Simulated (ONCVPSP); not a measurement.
# Building the ONCV potential for silver (Ag) (PBEsol, scalar-relativistic).

ONCVPSP 4.0.1 input, shortened (lines: element, Z, core and valence counts, functional; n l f; lmax; l rc ep ncon nbas qcut; lloc lpopt rc5 dvloc0; l nproj debl; icmod fcfact rcfact), PBEsol, scalar-relativistic:

```
  Ag 47.00    7    3  -116133      upf
    1    0    2.00
    2    0    2.00
    2    1    6.00
    3    0    2.00
    3    1    6.00
    3    2   10.00
    4    0    2.00
    4    1    6.00
    4    2   10.00
    5    0    1.00
    2
    0    1.85    0.00    5    9    4.40
    1    1.60    0.00    5   10   10.10
    2    1.85    0.00    4    9    8.40
    4    5    1.00    4.00
    0    3    0.90
    1    2    2.10
    2    2    3.90
    0    0.00    0.00
```

All-electron outer shells of the reference configuration (PBEsol, scalar-relativistic, ld1.x):

```csv
shell,level (eV),outermost node (bohr),outermost maximum (bohr)
4s,-94.97,0.44,0.82
4p,-58.51,0.44,0.87
4d,-7.45,0.43,1.04
5s,-4.42,1.11,2.49
```

(1) Is a potential produced?

Results:

(1) No. ONCVPSP 4.0.1 stopped with "optimize: ERROR ps0norm > uunorm, code will stop": the continuity conditions at rc already need more norm inside rc than the all-electron wave has, so norm conservation cannot be met. It happened in the s channel.

Run time: the ONCVPSP run behind this lasted 0.33 s of wall time on one thread (processor not recorded).
